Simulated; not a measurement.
The gradient vanishes at this geometry of SH4 (point group D4h).

```xyz
5

S      0.0000     0.0000     0.0000
H      1.3990     0.0000     0.0000
H      0.0000     1.3990     0.0000
H     -1.3990     0.0000     0.0000
H      0.0000    -1.3990     0.0000
```
Charge 0, spin multiplicity 1.

### Question
Is this stationary point a minimum or a saddle point for PBE/def2-TZVP, restricted? Give the evidence from the Hessian.

### Answer
First-order saddle, 471i cm⁻¹. Harmonic wavenumbers (cm⁻¹): 471i, 1028, 1430, 1430, 1748, 2073 (the lowest ones). The lowest imaginary mode moves mainly H2, H3, H4, H5. Stepping along it and relaxing lowers the energy by 1.43 kcal/mol: the bonds are kept, in a shape that is four-coordinate with largest angles of 156° and 156° (that point against this one: sorted bond angles differing by up to 24°), and the point group is then C4v (minimum).
